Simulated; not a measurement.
Ideal-gas functions of CH$_{3}$BN$_{2}$O, SMILES `NB1N=C1O` at 298.15 K and 1 bar, from a frequency run at PBE0-D4/def2-TZVP.

Molar mass 69.86 g/mol, point group Cs (symmetry number 1), electronic degeneracy 1, moments of inertia 24.944, 154.14, 179.084 u Å². Harmonic wavenumbers (cm⁻¹, unscaled): 251, 294, 394, 476, 499, 564, 650, 726, 848, 1014, 1215, 1412, 1534, 1611, 1852, 3637, 3711, 3736.

Use S(trans) = R[1.5 ln M + 2.5 ln T − 1.1517]; rotational temperatures θ = 24.2544 K / I; S(rot) = R[ln(√π/σ · √(T³/θAθBθC)) + 1.5]; for each mode x = 1.438777 ν̃/T, S = R[x/(eˣ − 1) − ln(1 − e⁻ˣ)] and H = RT x/(eˣ − 1); 1 cm⁻¹ = 0.0119627 kJ/mol; R = 8.31446 J/(mol·K).

Question: By hand: the entropy, in J/(mol·K).

Answer: Translation 161.8. Rotation: θ = 0.9724, 0.1574, 0.1354 K, giving 104.4. Vibration, mode by mode: 7.21, 6.07, 4.12, 3.02, 2.76, 2.16, 1.55, 1.16, 0.72, 0.37, 0.16, 0.07, 0.04, 0.03, 0.01, 0.00, 0.00, 0.00, in all 29.5. Electronic 0.0. Sum 295.7 J/(mol·K).

Question: By hand: H − E and G − E in kJ/mol, counted from the electronic energy.

Answer: Zero-point energy ½ × 24424 × 0.0119627 = 146.1; thermal vibration 5.9; translation, rotation and pV give 4 RT = 9.9. H − E = 161.9 kJ/mol, and G − E = 161.9 − 298.15 × 295.7/1000 = 73.7 kJ/mol.

Vibration gives 10 % of the entropy. The sum counts one conformer and one mirror image; others add a mixing term.

Wall times of runs on this molecule (8 atoms): PBE0-D4/def2-TZVP relaxation, 24 s; PBE0-D4/def2-TZVP vibrational analysis, 1.9 min. They ran on 2 threads of Arm Neoverse V1. The hosts were shared, so the times are rough. The program was a development build.
